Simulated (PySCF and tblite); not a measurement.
Results of a calculation; reference values are marked as such.
C6H9ClS, numbered as in [CH3:1][C@@H:2]1[CH2:3][CH2:4][C:5](=[S:6])[C@@H:7]1[Cl:8].

Free energies: PBE0-D3(BJ)/def2-SVP (IEF-PCM, acetone) on GFN2-xTB structures plus GFN2-xTB thermal terms, symmetry and mirror images included. Conformers within 2.5 kcal/mol (GFN2-xTB free energy) were kept, 4 at most. Run with PySCF (density fitting) and tblite.

The 5-ring runs over atoms 2–3–4–5–7.

```tsv
conformer	shape	symmetry	E(GFN2) kcal/mol
1	5-ring between envelope and twist (ring torsions -28, 6, 18, -35, 38°)	C1	1.70
2	5-ring envelope (ring torsions 24, -2, -22, 36, -38°)	C1	0.00
```

Question: Which of these conformers is the most populated at 298.15 K, and with what share?

Answer: Conformer 2, about 84 %.

Question: Give the DFT energies and free energies relative to the lowest, and all weights.

Answer: 
```
conformer                                                                   shape  E(DFT) kcal/mol  G(298.15 K) kcal/mol  weight %
        1  5-ring between envelope and twist (ring torsions -28, 6, 18, -35, 38°)             0.89                  0.99      15.9
        2                   5-ring envelope (ring torsions 24, -2, -22, 36, -38°)             0.00                  0.00      84.1
```

Question: How does its share change from 250 K to 350 K?

Answer: From 87 % to 81 %; the mixing entropy goes from 0.75 to 0.96 cal/(mol K).

Time and hardware: the run behind this (17 atoms in its input) took 68 s of wall time on one thread of Intel Xeon 6975P-C. The host was shared with other jobs, which can slow a run.
